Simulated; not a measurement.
Consider the redistribution: `[F][Nb]([F])(=[S])[Cl]` + `O[Si@H](Cl)C[Si@@H](O)F` → `[F][Nb](=[S])([Cl])[Cl]` + `O[Si@H](F)C[Si@H](O)F`.

Calculated with an electronic-structure code (gas phase, PBE0-D4/def2-TZVP geometries, no zero-point term in ΔE). CCSD(T)/CBS adds triple-zeta CCSD(T) − MP2 to the extrapolated MP2 energy (def2 sets, frozen cores). DFT in def2-TZVPP. B3LYP here is the variant with VWN-RPA as its local correlation; programs differ in this. def2 core potentials past Kr. For Nb outer-core shells are correlated without core-valence functions, which leaves a few kJ/mol of doubt a bond. Each species was taken in one conformer, which may not be the lowest.

`[F][Nb]([F])(=[S])[Cl]`:

Z-matrix (Å, degrees):
```
Nb
F 1 1.846
S 1 2.123 2 108.1
Cl 1 2.268 2 110.5 3 118.2
F 1 1.846 2 111.3 3 -118.6
```

`O[Si@H](Cl)C[Si@@H](O)F`:

```xyz
13

O     1.296   -1.533    1.812
Si    0.841   -0.163    1.052
F     1.914    0.183   -0.101
C    -0.783   -0.473    0.230
Si   -1.126    0.603   -1.247
O     0.006    0.419   -2.405
Cl   -1.180    2.550   -0.563
H     2.059   -1.508    2.391
H     0.861    0.997    1.969
H    -1.582   -0.343    0.967
H    -0.804   -1.520   -0.098
H    -2.426    0.327   -1.888
H     0.923    0.460   -2.118
```

`[F][Nb](=[S])([Cl])[Cl]`:

Cartesian coordinates in Å:
```
F -0.215 1.690 0.909
Nb -0.010 0.075 0.042
S 0.504 0.472 -1.976
Cl 1.665 -1.135 0.969
Cl -1.944 -1.102 0.056
```

`O[Si@H](F)C[Si@H](O)F`:

```xyz
13

O    -0.078    0.084   -1.864
Si   -0.372    1.230   -0.716
F     0.326    2.595   -1.166
C     0.377    0.593    0.843
Si    0.105   -1.224    1.148
O     0.644   -2.110   -0.103
F    -1.472   -1.415    1.352
H    -0.423    0.219   -2.748
H    -1.818    1.526   -0.631
H     1.458    0.768    0.795
H    -0.010    1.172    1.688
H     0.761   -1.731    2.369
H     0.503   -1.706   -0.968
```

```json
{"level": "B3LYP-D4", "ΔE (kJ/mol)": "-44.3", "difference from CCSD(T)/CBS": "7.9"}
{"level": "B2PLYP", "ΔE (kJ/mol)": "-51.6", "difference from CCSD(T)/CBS": "0.6"}
{"level": "r2SCAN", "ΔE (kJ/mol)": "-41.0", "difference from CCSD(T)/CBS": "11.2"}
{"level": "MP2/def2-TZVPP", "ΔE (kJ/mol)": "-63.4", "difference from CCSD(T)/CBS": "-11.2"}
{"level": "SCS-MP2/def2-TZVPP", "ΔE (kJ/mol)": "-58.9", "difference from CCSD(T)/CBS": "-6.7"}
{"level": "CCSD(T)/def2-TZVPP", "ΔE (kJ/mol)": "-52.1", "difference from CCSD(T)/CBS": "0.1"}
{"level": "HF/def2-QZVPP", "ΔE (kJ/mol)": "-51.2", "difference from CCSD(T)/CBS": "1.0"}
{"level": "SCS-MP2/def2-QZVPP", "ΔE (kJ/mol)": "-59.4", "difference from CCSD(T)/CBS": "-7.2"}
{"level": "MP2/CBS(def2)", "ΔE (kJ/mol)": "-63.5", "difference from CCSD(T)/CBS": "-11.3"}
{"level": "CCSD/CBS(def2)", "ΔE (kJ/mol)": "-50.9", "difference from CCSD(T)/CBS": "1.3"}
{"level": "CCSD(T)/CBS", "ΔE (kJ/mol)": "-52.2", "difference from CCSD(T)/CBS": "0"}
```

Largest T1 diagnostic among the species: 0.023, so the coupled-cluster value is less sure than usual.

From PBE to PBE0 (25 % exact exchange), in def2-TZVPP and without D4, ΔE moves by −5.4 kJ/mol.

CCSD(T)/CBS has its own doubt, a few kJ/mol and more with outer-core shells, so smaller differences from it don't rank the levels.

Wall times of runs on species here (5 to 13 atoms): PBE0-D4/def2-TZVPP single point (4 runs), 2.1 to 6.5 s each on 2 to 4 threads, plus one NVIDIA H100 GPU for 2 of the runs; B3LYP-D4/def2-TZVPP single point (4 runs), 2.8 to 7 s each on 2 to 4 threads, plus one NVIDIA H100 GPU for 2 of the runs; MP2/def2-QZVPP single point (4 runs), 4.8 to 18 s each on 2 to 4 threads, plus one NVIDIA H100 GPU for 2 of the runs; PBE0-D4/def2-TZVP relaxation (4 runs), 21 to 32 s each on 2 to 4 threads, plus one NVIDIA H100 GPU for 2 of the runs; CCSD(T)/def2-TZVPP single point (4 runs), 8 to 69 s each on 2 to 4 threads, plus one NVIDIA H100 GPU for 2 of the runs; PBE0-D4/def2-TZVP vibrational analysis (2 runs), 52 to 67 s each on 4 threads. They ran on AMD EPYC 7R13 or Arm Neoverse V1 (where recorded). Some hosts and some GPUs were shared with other jobs. The program was a development build.
